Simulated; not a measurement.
C3H5BrO (`C[C@H]1O[C@@H]1Br`), relaxed with RKS PBE0-D4/def2-TZVP from a PBE-D4/def2-SVP geometry. The force threshold is 0.005 eV/Å; the program also tests the step.

Charge 0, multiplicity 1.

Start:

```xyz
10

C     1.207   -0.534    0.261
C    -0.121   -0.269   -0.393
O    -1.312   -0.618    0.365
C    -1.079    0.727    0.108
Br   -2.286    1.647   -1.123
H     1.464   -1.611    0.202
H     1.192   -0.240    1.329
H     2.010    0.034   -0.253
H    -0.203   -0.520   -1.469
H    -0.872    1.384    0.973
```

| step | energy (eV) | largest force (eV/Å) | largest move (Å) |
| --- | --- | --- | --- |
| 1 | -75272.9438 | 0.668 | 0.000 |
| 2 | -75272.9880 | 0.269 | 0.030 |
| 3 | -75272.9926 | 0.083 | 0.013 |
| 4 | -75272.9928 | 0.044 | 0.004 |
| 5 | -75272.9929 | 0.014 | 0.009 |
| 6 | -75272.9929 | 0.004 | 0.002 |

End:

```xyz
10

C     1.195   -0.526    0.260
C    -0.119   -0.263   -0.396
O    -1.298   -0.617    0.348
C    -1.063    0.722    0.104
Br   -2.265    1.627   -1.096
H     1.436   -1.591    0.218
H     1.177   -0.219    1.307
H     1.989    0.021   -0.253
H    -0.198   -0.507   -1.453
H    -0.855    1.353    0.962
```

It took 11 s on 4 threads of an AMD EPYC 9R45 on a shared host, with 0.58 GiB of host memory at the peak.
